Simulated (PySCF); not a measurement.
methylamine (CH$_{5}$N), singlet, at a GFN2-xTB geometry, with bond 6-1 at 2.4 times its length. Base run: CASSCF(6,4)/STO-3G in PySCF.

Here is a job for PySCF.
```python
from pyscf import gto, scf, mcscf
import numpy

mol = gto.M(
    atom='''
C     0.06015742    0.70059241   -0.00131411
N     0.03966195   -0.75172453    0.00299697
H    -0.93451955    1.16943137   -0.01795391
H    -0.46398692   -1.09295311    0.81518120
H    -0.43905591   -1.09816464   -0.82195807
H     1.32227050    1.52216483    2.13619319
H     0.61294631    1.03728935   -0.87767727
''',
    basis='sto-3g',
    verbose=4,
)

mf = scf.RHF(mol)
mf.kernel()
mc = mcscf.CASSCF(mf, 4, 6)
mc.fix_spin_(ss=0.0)
mc.kernel()
occ = numpy.linalg.eigvalsh(mc.fcisolver.make_rdm1(mc.ci, mc.ncas, mc.nelecas))[::-1]
ss = mc.fcisolver.spin_square(mc.ci, mc.ncas, mc.nelecas)[0]
print('natural occupations', occ.round(4), ' <S^2>', round(ss, 4))
```

Each row names what was changed in the base input (with any setting that the change needs).

```
change                                            ΔE vs base (kcal/mol)                      natural occupations  <S^2> of the state
------------------------------------------------  ---------------------  ---------------------------------------  ------------------
base                                                              0.000                      2.00 2.00 1.30 0.70                0.00
active space = 4 electrons, 4 orbitals                                ?                                        ?                0.00
solver = newton                                                  -0.001                      2.00 2.00 1.30 0.70                0.00
orbitals = fixed (CASCI); correction = SC-NEVPT2                 -51.81                      2.00 2.00 1.30 0.70                0.00
active space = 2 electrons, 2 orbitals                            0.029                                1.30 0.70                0.00
start = MP2 natural orbitals                                      0.001                      2.00 2.00 1.30 0.70                0.00
orbitals = fixed (CASCI)                                              ?                      2.00 2.00 1.30 0.70                0.00
fix_spin_ = off                                                   0.000                      2.00 2.00 1.30 0.70                0.00
active space = 6 electrons, 8 orbitals                           -24.04  1.98 1.98 1.31 0.69 0.02 0.02 0.00 0.00                0.00
active space = 10 electrons, 8 orbitals                          -26.76  2.00 2.00 1.98 1.98 1.30 0.70 0.02 0.02                0.00
state_average = 2 states                                              ?                                        -                   -
```

### Question
Fill in the missing entries.

### Answer

- active space = 4 electrons, 4 orbitals, ΔE vs base (kcal/mol): -10.47
- active space = 4 electrons, 4 orbitals, natural occupations: 1.98 1.30 0.70 0.02
- orbitals = fixed (CASCI), ΔE vs base (kcal/mol): 3.47
- state_average = 2 states, ΔE vs base (kcal/mol): 12.73

Active orbitals are taken around the Fermi level unless the row says otherwise; CASSCF can end in different local minima, and two programs can end on different orbitals. State-averaged rows give the lowest state.
